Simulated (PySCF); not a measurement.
NMR data simulated for an unnamed compound:

1H NMR (500 MHz, computed): δ 4.75 (s, 2H), 2.75 (s, 3H), 2.18 (s, 3H).

13C{1H} NMR (computed): δ 241.4 (C), 178.7 (C), 41.8 (CH3), 23.8 (CH3).

How the numbers were obtained: σ from GIAO-PBE0/pcSseg-1, structure optimised with GFN2-xTB, in PySCF 2.14.0 with density-fitted response routines (a single conformation, no relativistic terms, isolated molecule, one averaged value for each set of equivalent atoms).

δ = σ(ref) − σ, references computed at the same level: TMS for 1H and 13C.

Q: Which of these does the molecule contain: a heteroaromatic ring, a Si–H bond, a CF3 group, a carboxylic acid?

A: 
- A heteroaromatic ring: no.
- A Si–H bond: yes (δH 4.75 (s)).
- A CF3 group: no.
- A carboxylic acid: no.

The data belong to `CC([SiH2]OC(C)=O)=O`, C4H8O3Si; they needn't prove each group on their own.

Carbon signals by region: 2 in the far downfield region (above 160 ppm), 2 below 50 ppm. Above 160 ppm: 241.4, carbonyl carbon, 178.7, carbonyl carbon.

Shifts are as computed. Against solution values, carbons near 30 ppm lie about +3 ppm off and those near 130 ppm about +5 ppm. Of 1309 compounds with measured shifts, 239 miss one by over three times the rms of a fit or turn the order of signals round; such compounds aren't used in these exercises. Multiplicities follow the n + 1 count of equivalent neighbours, as no J values were calculated; m marks all less simple cases, F and P coupling included.

The PBE0/pcSseg-1 NMR shielding run behind this (16 atoms in its input) needed 49 s of wall time on one thread of Arm Neoverse N1, with a peak memory of 0.83 GiB. The host was shared, so the time is rough.
